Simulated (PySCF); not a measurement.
**A survey of ³¹P NMR shifts**

- σ from GIAO-PBE0/pcSseg-1
- geometry from GFN2-xTB
- program: PySCF 2.14
- non-relativistic, isolated molecule, fast rotation and ring inversion assumed for equivalent nuclei, one conformer

Shieldings were converted by a linear fit to measured shifts: ³¹P (scatter 18.1 ppm rms vs H3PO4, solution or neat liquid). A few per cent of atoms miss by over 2 rms, more outside the fitted compound classes.

Problem. Give the ³¹P shifts of `CC(C)(C)c1occp1`, `C#CCP1CCOCC1`, `N#Cc1csc([SiH3])p1`, `COc1cp(C)cc1C`.

Solution. 
```tsv
compound	environment	δ (ppm)
CC(C)(C)c1occp1	phosphorus bonded to 2 C, in a 5-membered ring	98.3
C#CCP1CCOCC1	phosphorus bonded to 3 C, in a 6-membered ring	-48.8
N#Cc1csc([SiH3])p1	phosphorus bonded to 2 C, in a 5-membered ring	253.0
COc1cp(C)cc1C	ring phosphorus	-28.7
```

Problem. Order these by ³¹P shift, lowest first.
A. F/C=P/N1CCCC1
B. COC1C=CP(C)C=C1
C. C[C@H]1C=C[P@@](C)(=O)C=C1
D. Cc1oc(C(F)(F)F)pc1C=O
E. C=CC1=C(C)C[P@H](=O)C1
F. Cc1cpc(C(C)C)o1

Solution. B (-55.9 ppm, phosphorus bonded to 3 C, in a 6-membered ring), C (-12.7 ppm, phosphorus bonded to 3 C, O, in a 6-membered ring), E (14.2 ppm, phosphorus bonded to 2 C, O, H, in a 5-membered ring), F (97.9 ppm, phosphorus bonded to 2 C, in a 5-membered ring), D (149.1 ppm, phosphorus bonded to 2 C, in a 5-membered ring), A (190.2 ppm, phosphorus bonded to C, N).

Run times: 10 timed runs behind this (PBE0/pcSseg-1 NMR shielding; inputs of 12 to 20 atoms) needed 19 s to 2.6 min of wall time each (median 78 s), on one thread of various Arm Neoverse and Intel Xeon processors (where recorded). Some hosts were shared with other jobs.
